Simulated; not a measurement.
Initial-state core-level shifts of neutral moscovium when its valence configuration changes from [Rn] 5f14 6d10 7s2 7p3. Calculated with a radial shooting solver on a logarithmic mesh with Libxc functionals: non-relativistic Kohn-Sham, PBEsol, spin-polarised, spherical densities, point nucleus; open shells are filled with parallel spins first (spin-orbit coupling, left out, can overturn this in heavy ions); relativity is left out, which matters for an element this heavy. Shifts are changes of the shell-averaged eigenvalues in eV (positive: less bound); the change of the density at the nucleus, which sets a Mossbauer isomer shift, is in e/bohr^3, on a base of 1.105e+06.

valence                     2s       2p       3d       6s  density at nucleus
5f14 6d9 7s2 7p4        -5.671   -5.671   -5.618   -4.817               +13.6
5f14 6d9 7s1.5 7p4.5    -6.167   -6.166   -6.117   -5.304                -5.6
5f14 6d10 7s1.5 7p3.5   -0.534   -0.533   -0.537   -0.529               -17.6
5f14 6d8.5 7s2 7p4.5    -8.483   -8.484   -8.401   -7.158               +20.5
5f14 6d10 7p5           -2.201   -2.197   -2.214   -2.169               -71.3
5f13 6d8.5 7s2 7p5.5   -25.914  -25.722  -26.404  -14.763               +63.9
5f13 6d9.5 7s2 7p4.5   -20.217  -20.024  -20.773  -10.121               +49.5
5f13 6d10 7s2 7p4      -17.360  -17.166  -17.946   -7.748               +42.4
5f14 6d8 7s2 7p5       -11.290  -11.291  -11.176   -9.463               +27.6

Time and hardware: 10 timed runs behind this took 0.29 to 0.32 s of wall time each (median 0.31 s), on one thread (processor not recorded).
